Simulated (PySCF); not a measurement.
Calculated NMR data

PySCF calculation with GFN2-xTB structure and shielding tensors at PBE0/pcSseg-1 (GIAO); no solvent, a single conformation, one averaged value for each set of equivalent atoms, relativity neglected.

Shifts are taken against calculated references (same method and geometry level): ¹H (σ = 31.72 ppm) and ¹³C (σ = 186.93 ppm) against TMS. Splittings of carbon signals by F and P are missing where no couplings were computed. Where no couplings were computed, multiplicities follow the n + 1 count of equivalent neighbours, and m marks all less simple cases (inequivalent or close neighbours, rings, F or P nearby). Shifts are as computed. Against solution values, carbons near 30 ppm lie about +3 ppm off and those near 130 ppm about +5 ppm. Of 1211 compounds with measured shifts, 218 miss one by over three times the rms of a fit or turn the order of signals round; such compounds aren't used in these exercises.

Compound 1 (C₅H₇F₃O). ¹H NMR (400 MHz, computed): δ 4.81 (m, 1H), 4.60 (m, 1H), 2.86 (m, 1H), 2.48 (m, 1H), 1.57 (s, 3H). ¹³C{¹H} NMR (computed): δ 135.3, 85.4, 68.1, 30.7, 23.2. Structure: `InChI=1S/C5H7F3O/c1-4(2-3-9-4)5(6,7)8/h2-3H2,1H3/t4-/m1/s1`.

Compound 2 (C₈H₁₁P). ¹H NMR (400 MHz, computed): δ 7.60 (m, 2H), 7.53 (m, 2H), 7.47 (m, 1H), 1.30 (m, 6H). ¹³C{¹H} NMR (computed): δ 153.3, 134.4, 133.6, 131.9, 18.5. Structure: `CP(C)c1ccccc1`.

Of two timed runs behind this (PBE0/pcSseg-1 NMR shielding; inputs of 16 to 20 atoms), the shorter took 36 s of wall time and the longer 51 s, on one thread of Arm Neoverse V1 (where recorded). Some hosts were shared, so the times are rough.
